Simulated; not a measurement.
Harmonic frequencies (cm⁻¹) at PBE0-D4/def2-TZVP from the program: 39, 88, 107, 147, 253, 399, 422, 494, 538, 620, 665, 726, 770, 785, 831, 856, 930, 969, 979, 994, 1384, 1581, 1961, 1962, 2155, 2200, 3053, 3121, 3595, 3688.

Each molecule was computed in one conformer, which needn't be the lowest.

Q: Which molecule is it?
A. `N/C=C/[SiH2]S`
B. `N[SiH2][CH2][GaH2]`
C. `C[SiH](N)[GaH2]`
D. `CN[SiH2][GaH2]`

A: B.

Wall-clock times of runs on species here: PBE0-D4/def2-TZVP vibrational analysis (4 runs), 1.7 to 3.1 min each. They ran on 2 to 4 threads of various AMD EPYC and Arm Neoverse processors, plus one NVIDIA H100 GPU for one of the runs. Shared hosts and GPUs; development build.
